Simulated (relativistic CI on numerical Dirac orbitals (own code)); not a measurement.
Calculated at this level of theory: Dirac-Coulomb-Breit CI, KLI orbitals optimised for each configuration, model QED (radiative potential, 1s self-energy scaled to tabulated hydrogen-like ionisation energies up to Z = 110 and extrapolated), unscaled Slater integrals (own radial code, finite nucleus).

The strongest absorption lines from the ground level of an ion, among the configurations computed and to levels below about 924 eV (vacuum wavelength in nm, gf): 2.0380 (0.92), 2.0609 (3.4), 2.2332 (3.8), 2.2355 (2.8), 2.2358 (6.2), 2.5489 (1.4), 4.7688 (5.9), 4.8474 (2.8).

(1) Which ion is it?
A. Ts⁴⁸⁺
B. Ts⁵²⁺
C. Nh⁴⁶⁺
D. Ts⁵⁰⁺

Results:

(1) D. Ts⁵⁰⁺ has 67 electrons and the ground level 4f¹⁴5s²5p⁵ ²P°3/2; the strongest line goes to 4f¹⁴5s²5p⁴5d ²D5/2. The pattern of lines fixes the number of electrons, and along that sequence the line energies rise steadily with the charge (about as its square where n changes within one kind of shell, about linearly where n is kept but much faster in heavy ions where fine structure, which grows about as Z⁴, sets the gap, and irregularly where shells cross), which fixes Z. Configurations outside the model, such as inner-shell arrays, can give stronger lines. At this charge energies of transitions that change n are usually good to better than 1 %, and those within a shell (Δn = 0) to a few per cent.

LS names give the leading component of a level, which can be under half, so a name can repeat, a term be missing and a line seem to break the LS rules.

Cost: the run behind this took 1.6 s of wall time on one thread of Arm Neoverse N1. The host was shared with other jobs.
